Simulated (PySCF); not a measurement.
C$_{4}$H$_{12}$InN (SMILES CC(C)(C)[NH][InH2]), singlet, geometry from GFN2-xTB (such geometries of metal compounds can be far from the true shape) (core potentials on In); DF-PBE/def2-SVP in PySCF.

PySCF was given this input:
```python
from pyscf import gto, scf, dft

mol = gto.M(
    atom='''
In    0.06486858    0.13215336    1.38255029
H    -1.54920281    0.34384959    1.91885801
H     1.29642679    0.15918696    2.58123066
N     0.73747459    0.19131284   -0.52646452
C    -0.04867631   -0.15350304   -1.69586478
C    -0.07325489   -1.67007359   -1.93135855
C    -1.47259653    0.35094453   -1.47054705
C     0.55845677    0.54230855   -2.92326115
H     1.68088978   -0.17730769   -0.61737581
H    -0.48038868   -2.16874394   -1.04654254
H    -0.69051124   -1.91986139   -2.79145690
H     0.93510847   -2.04349435   -2.10634039
H    -2.06959259    0.25233002   -2.37370055
H    -1.43754285    1.40014155   -1.17260371
H    -1.93913753   -0.22438725   -0.66592114
H    -0.02923661    0.33170815   -3.81328128
H     0.58163908    1.61699186   -2.75872882
H     1.57709175    0.19682326   -3.08766106
''',
    basis='def2-svp',
    ecp={'In': 'def2-svp'},
    verbose=4,
    max_memory=1800,
)

mf = dft.RKS(mol)
mf.xc = 'pbe'
mf = mf.density_fit(auxbasis='def2-universal-jkfit')
mf.kernel()
```

It wrote (shortened):

```
PySCF version 2.14.0

[INPUT] verbose = 4
[INPUT] num. atoms = 18
[INPUT] num. electrons = 64
[INPUT] charge = 0
[INPUT] spin (= nelec alpha-beta = 2S) = 0
[INPUT] symmetry False subgroup None
[INPUT] Mole.unit = angstrom
[INPUT] Symbol           X                Y                Z      unit          X                Y                Z       unit  Magmom
[INPUT]  1 In     0.064868580000   0.132153360000   1.382550290000 AA    0.122583850289   0.249733656841   2.612641401538 Bohr   0.0
[INPUT]  2 H     -1.549202810000   0.343849590000   1.918858010000 AA   -2.927569022307   0.649781553144   3.626116110828 Bohr   0.0
[INPUT]  3 H      1.296426790000   0.159186960000   2.581230660000 AA    2.449891573649   0.300819757002   4.877819011730 Bohr   0.0
[INPUT]  4 N      0.737474590000   0.191312840000  -0.526464520000 AA    1.393624998926   0.361528871713  -0.994873757101 Bohr   0.0
[INPUT]  5 C     -0.048676310000  -0.153503040000  -1.695864780000 AA   -0.091984894654  -0.290078704888  -3.204719978496 Bohr   0.0
[INPUT]  6 C     -0.073254890000  -1.670073590000  -1.931358550000 AA   -0.138431679385  -3.155981692969  -3.649738707837 Bohr   0.0
[INPUT]  7 C     -1.472596530000   0.350944530000  -1.470547050000 AA   -2.782804133685   0.663189046614  -2.778931177787 Bohr   0.0
[INPUT]  8 C      0.558456770000   0.542308550000  -2.923261150000 AA    1.055330347709   1.024814634510  -5.524162964081 Bohr   0.0
[INPUT]  9 H      1.680889780000  -0.177307690000  -0.617375810000 AA    3.176421329780  -0.335062973879  -1.166671196832 Bohr   0.0
[INPUT] 10 H     -0.480388680000  -2.168743940000  -1.046542540000 AA   -0.907803038541  -4.098332080910  -1.977678778307 Bohr   0.0
[INPUT] 11 H     -0.690511240000  -1.919861390000  -2.791456900000 AA   -1.304877129534  -3.628012224227  -5.275089029527 Bohr   0.0
[INPUT] 12 H      0.935108470000  -2.043494350000  -2.106340390000 AA    1.767098905061  -3.861644658596  -3.980406462210 Bohr   0.0
[INPUT] 13 H     -2.069592590000   0.252330020000  -2.373700550000 AA   -3.910963184529   0.476834630806  -4.485643941229 Bohr   0.0
[INPUT] 14 H     -1.437542850000   1.400141550000  -1.172603710000 AA   -2.716562278827   2.645884065124  -2.215899864549 Bohr   0.0
[INPUT] 15 H     -1.939137530000  -0.224387250000  -0.665921140000 AA   -3.664438849566  -0.424030448344  -1.258408575158 Bohr   0.0
[INPUT] 16 H     -0.029236610000   0.331708150000  -3.813281280000 AA   -0.055249185711   0.626837556786  -7.206057255131 Bohr   0.0
[INPUT] 17 H      0.581639080000   1.616991860000  -2.758728820000 AA    1.099138564544   3.055671761051  -5.213241921745 Bohr   0.0
[INPUT] 18 H      1.577091750000   0.196823260000  -3.087661060000 AA    2.980271480811   0.371942056344  -5.834833768884 Bohr   0.0

nuclear repulsion = 356.469030910253
number of shells = 76
number of NR pGTOs = 265
number of NR cGTOs = 156
basis = def2-svp
ecp = {'In': 'def2-svp'}

******** <class 'pyscf.df.df_jk.DFRKS'> ********
method = DFRKS
initial guess = minao
damping factor = 0
level_shift factor = 0
DIIS = <class 'pyscf.scf.diis.CDIIS'>
diis_start_cycle = 1
diis_space = 8
diis_damp = 0
SCF conv_tol = 1e-09
SCF conv_tol_grad = None
SCF max_cycles = 50
direct_scf = False
XC library pyscf.dft.libxc version 7.1.2
    S. Lehtola, C. Steigemann, M. J. T. Oliveira, and M. A. L. Marques,  SoftwareX 7, 1–5 (2018)
XC functionals = pbe
    J. P. Perdew, K. Burke, and M. Ernzerhof,  Phys. Rev. Lett. 77, 3865 (1996)
    J. P. Perdew, K. Burke, and M. Ernzerhof,  Phys. Rev. Lett. 78, 1396 (1997)
    J. P. Perdew, K. Burke, and M. Ernzerhof,  Phys. Rev. Lett. 77, 3865 (1996)
    J. P. Perdew, K. Burke, and M. Ernzerhof,  Phys. Rev. Lett. 78, 1396 (1997)
radial grids:
    Treutler-Ahlrichs [JCP 102, 346 (1995); DOI:10.1063/1.469408] (M4) radial grids

becke partition: Becke, JCP 88, 2547 (1988); DOI:10.1063/1.454033
pruning grids: <function nwchem_prune>
grids dens level: 3
symmetrized grids: False
atomic radii adjust function: <function treutler_atomic_radii_adjust>
small_rho_cutoff = 0
Set gradient conv threshold to 3.16228e-05
Initial guess from minao.
tot grids = 209944
init E= -383.227419227648
  HOMO = -0.569497719867837  LUMO = -0.543948238918597  gap/eV = 0.69524
cycle= 1 E= -402.289817306226  delta_E= -19.1  |g|= 2.44  |ddm|= 13.2
  HOMO = 0.0106885801756162  LUMO = 0.0192603481014802  gap/eV = 0.23325
cycle= 2 E= -345.460117113028  delta_E= 56.8  |g|= 8.36  |ddm|= 65.8
  HOMO = -0.165661567685629  LUMO = -0.163113933417857  gap/eV = 0.06932
cycle= 3 E= -400.826592014882  delta_E= -55.4  |g|= 2.53  |ddm|= 65.7
  HOMO = -0.241225637067194  LUMO = -0.101066826535464  gap/eV = 3.81392
cycle= 4 E= -403.891888138406  delta_E= -3.07  |g|= 0.784  |ddm|= 3.98
  HOMO = -0.15286921394282  LUMO = -0.0515053774604119  gap/eV = 2.75825
cycle= 5 E= -403.946107745067  delta_E= -0.0542  |g|= 0.614  |ddm|= 1.67
  HOMO = -0.230514771272869  LUMO = -0.077539192977337  gap/eV = 4.16268
cycle= 6 E= -404.007430250258  delta_E= -0.0613  |g|= 0.399  |ddm|= 1.02
  HOMO = -0.186260222920861  LUMO = -0.0714876491724272  gap/eV = 3.12312
cycle= 7 E= -404.041003671456  delta_E= -0.0336  |g|= 0.131  |ddm|= 0.482
  HOMO = -0.195985094473848  LUMO = -0.0695289859222594  gap/eV = 3.44105
cycle= 8 E= -404.045675897525  delta_E= -0.00467  |g|= 0.031  |ddm|= 0.156
  HOMO = -0.19346484786249  LUMO = -0.0679739999504871  gap/eV = 3.41478
cycle= 9 E= -404.04590953368  delta_E= -0.000234  |g|= 0.0073  |ddm|= 0.0438
  HOMO = -0.193219557024513  LUMO = -0.0679722392573812  gap/eV = 3.40815
cycle= 10 E= -404.045922595868  delta_E= -1.31e-05  |g|= 0.00241  |ddm|= 0.0108
  HOMO = -0.193271455778536  LUMO = -0.0678177771203732  gap/eV = 3.41377
cycle= 11 E= -404.045924488833  delta_E= -1.89e-06  |g|= 0.000922  |ddm|= 0.00445
  HOMO = -0.193286877840045  LUMO = -0.0677886576363562  gap/eV = 3.41498
cycle= 12 E= -404.045924700055  delta_E= -2.11e-07  |g|= 0.000303  |ddm|= 0.00129
  HOMO = -0.193279915468889  LUMO = -0.0677914719016321  gap/eV = 3.41471
cycle= 13 E= -404.045924724924  delta_E= -2.49e-08  |g|= 9.04e-05  |ddm|= 0.000449
  HOMO = -0.193274271846997  LUMO = -0.0677952433301439  gap/eV = 3.41446
cycle= 14 E= -404.045924727774  delta_E= -2.85e-09  |g|= 1.91e-05  |ddm|= 0.000156
  HOMO = -0.193275421344673  LUMO = -0.0677955327835349  gap/eV = 3.41448
cycle= 15 E= -404.045924727853  delta_E= -7.9e-11  |g|= 8.78e-06  |ddm|= 3.25e-05
  HOMO = -0.193275078780482  LUMO = -0.0677959523845608  gap/eV = 3.41446
Extra cycle  E= -404.045924727823  delta_E= 2.94e-11  |g|= 1.37e-05  |ddm|= 2.81e-05
converged SCF energy = -404.045924727823
```
